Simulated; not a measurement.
Task: The radon ion Rn5+ is in [Hg] 6p(1/2: 1, 3/2: 0). Calculated with a radial shooting solver on a logarithmic mesh with Libxc functionals: Dirac Kohn-Sham, PBE, spin-unpolarised, spherical densities, finite nucleus; Fermi nuclear charge, rms radius of each element as measured or else 0.836 A^(1/3) + 0.57 fm. Sub-shells are occupied by j as written (lower j first in brackets). One electron is removed from 6p1/2, 6s1/2, 5d3/2, 5d5/2 in turn, with full relaxation. Which removal costs least, and what does each cost?

Result: 6p1/2 64.989 eV; 6s1/2 79.205 eV; 5d5/2 108.96 eV; 5d3/2 113.68 eV. The 6p1/2 electron leaves first.

Time and hardware: 5 timed runs behind this took 0.12 to 0.13 s of wall time each (median 0.13 s), on one thread (processor not recorded).
